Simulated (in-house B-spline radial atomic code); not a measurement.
Configurations of Es⁷⁺, with energies counted from [Rn] 5f6. Level of theory: Dirac-Hartree-Fock, average of configuration, Fermi nucleus of rms radius 5.85048 fm; calculated with a radial B-spline atomic code at the basis-set limit. Energies include first-order Breit, QED and recoil terms.

Occupations are held fixed; configurations that lie above the ionisation limit could autoionise.

| configuration | E - E(ref) (eV) | highest orbital | its <r> (bohr) |
| --- | --- | --- | --- |
| [Rn] 5f5 6d1 | 31.256 | 6d5/2 | 1.788 |
| [Xe] 4f14 5d10 5f6 6s2 6p5 7d1 | 77.658 | 7d5/2 | 3.422 |
| [Xe] 4f14 5d10 5f6 6s2 6p5 8s1 | 80.149 | 8s1/2 | 3.926 |
| [Rn] 5f5 9d1 | 92.91 | 9d5/2 | 7.547 |
| [Xe] 4f14 5d10 5f6 6s2 6p5 8g1 | 108.02 | 8g7/2 | 9.848 |
| [Xe] 4f14 5d9 5f6 5g1 6s2 6p6 | 218.44 | 5g7/2 | 3.009 |
| [Xe] 4f14 5d9 5f6 6s2 6p6 10s1 | 234.71 | 10s1/2 | 8.085 |
| [Xe] 4f14 5d9 5f6 6s2 6p6 10p1 | 236.68 | 10p3/2 | 8.981 |

**Question.** Order these further configurations by energy, lowest first.
A. [Rn] 5f5 7d1
B. [Rn] 5f5 7g1
C. [Xe] 4f14 5d10 5f6 6s2 6p5 9g1
D. [Xe] 4f14 5d9 5f6 6s2 6p6 7g1
E. [Rn] 5f5 9s1

**Answer.** A (68.7 eV), E (85.497 eV), B (94.818 eV), C (111.09 eV), D (235.93 eV).

**Question.** How far above the reference does [Xe] 4f14 5d10 5f6 6s2 6p5 7g1 lie?

**Answer.** 103.57 eV; its least bound orbital is 7g7/2 with <r> = 7.172 bohr.

**Question.** How far above the reference does [Xe] 4f14 5d10 5f6 6s2 6p5 6d1 lie?

**Answer.** 41.231 eV; its least bound orbital is 6d5/2 with <r> = 1.812 bohr.

**Question.** How far above the reference does [Xe] 4f14 5d10 5f6 6s2 6p5 9d1 lie?

**Answer.** 101.64 eV; its least bound orbital is 9d5/2 with <r> = 7.577 bohr.

Time and hardware: 17 timed runs behind this needed 1.7 to 3.2 s of wall time each (median 2.7 s), on one thread (processor not recorded).
